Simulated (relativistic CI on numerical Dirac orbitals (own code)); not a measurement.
Inner-shell lines of Mo35+

These numbers are calculated, not measured: Dirac-Coulomb-Breit CI, separate exchange-only KLI orbitals for each configuration, model QED (radiative potential, 1s self-energy scaled to tabulated hydrogen-like ionisation energies), valence Slater integrals scaled by 0.85 (own radial code, finite nucleus).

Configuration list: 1s2 2s2 2p3, 1s 2s2 2p4, 1s 2s2 2p3 3p, 1s2 2s 2p4, 1s 2s 2p5, 1s 2s 2p4 3p. Levels of other configurations are missing.

The table holds the strongest lines. The upper levels have an inner-shell vacancy. Auger decay, open to those above the ionisation limit, is not computed, and radiative decays to configurations outside the model are missing too. Absolute energies can be off by a few tenths of a per cent, and at this charge the scaling can make term splittings too narrow, so close lines can change order. LS names give the leading component, which can be well under half, for lower levels too. Brackets number the levels in order of energy.

| E (eV) | Upper | Lower | A (s⁻¹) | gA (s⁻¹) |
| --- | --- | --- | --- | --- |
| 17592.8 | 1s 2s2 2p4 2D_5/2 [18] | 1s2 2s2 2p3 2P°_3/2 [5] | 1.10e+15 | 6.61e+15 |
| 17592.9 | 1s 2s2 2p4 4P_5/2 [14] | 1s2 2s2 2p3 4S°_3/2 [2] | 8.19e+14 | 4.91e+15 |
| 17605.6 | 1s 2s2 2p4 2P_3/2 [15] | 1s2 2s2 2p3 2D°_5/2 [3] | 1.23e+15 | 4.90e+15 |
| 17629.9 | 1s 2s 2p5 2P°_3/2 [25] | 1s2 2s 2p4 2D_5/2 [10] | 1.22e+15 | 4.86e+15 |
| 17685.4 | 1s 2s 2p5 4P°_3/2 [23] | 1s2 2s 2p4 2S_1/2 [7] | 1.08e+15 | 4.31e+15 |
| 17688.8 | 1s 2s 2p5 2P°_3/2 [27] | 1s2 2s 2p4 2P_3/2 [12] | 1.03e+15 | 4.11e+15 |
| 17692.4 | 1s 2s2 2p4 4P_5/2 [14] | 1s2 2s2 2p3 2P°_3/2 [1] | 7.17e+14 | 4.30e+15 |
| 17698.2 | 1s 2s 2p5 4P°_5/2 [21] | 1s2 2s 2p4 4P_5/2 [6] | 1.88e+15 | 1.13e+16 |
| 17709.2 | 1s 2s 2p5 2P°_1/2 [24] | 1s2 2s 2p4 4P_3/2 [8] | 3.19e+15 | 6.39e+15 |
| 17711.7 | 1s 2s2 2p4 2D_3/2 [20] | 1s2 2s2 2p3 2P°_1/2 [4] | 1.10e+15 | 4.39e+15 |
| 17714.8 | 1s 2s2 2p4 2D_5/2 [18] | 1s2 2s2 2p3 2D°_5/2 [3] | 1.79e+15 | 1.08e+16 |
| 17716.4 | 1s 2s2 2p4 4P_3/2 [17] | 1s2 2s2 2p3 4S°_3/2 [2] | 1.69e+15 | 6.77e+15 |
| 17718.5 | 1s 2s2 2p4 2P_3/2 [15] | 1s2 2s2 2p3 2P°_3/2 [1] | 3.08e+15 | 1.23e+16 |
| 17719.4 | 1s 2s 2p5 4P°_1/2 [26] | 1s2 2s 2p4 4P_3/2 [9] | 3.20e+15 | 6.40e+15 |
| 17719.5 | 1s 2s 2p5 2P°_3/2 [27] | 1s2 2s 2p4 2D_5/2 [10] | 2.58e+15 | 1.03e+16 |
| 17724.9 | 1s 2s 2p5 2P°_3/2 [25] | 1s2 2s 2p4 4P_3/2 [8] | 1.06e+15 | 4.23e+15 |
| 17726.4 | 1s 2s 2p5 4P°_3/2 [23] | 1s2 2s 2p4 4P_5/2 [6] | 2.06e+15 | 8.22e+15 |
| 17730.4 | 1s 2s2 2p4 2S_1/2 [22] | 1s2 2s2 2p3 2P°_3/2 [5] | 3.73e+15 | 7.47e+15 |
| 17732.8 | 1s 2s2 2p4 2D_3/2 [20] | 1s2 2s2 2p3 2D°_5/2 [3] | 2.47e+15 | 9.87e+15 |
| 17735.8 | 1s 2s2 2p4 2P_1/2 [19] | 1s2 2s2 2p3 4S°_3/2 [2] | 2.57e+15 | 5.14e+15 |

The run behind this needed 0.16 s on one thread (processor not recorded).
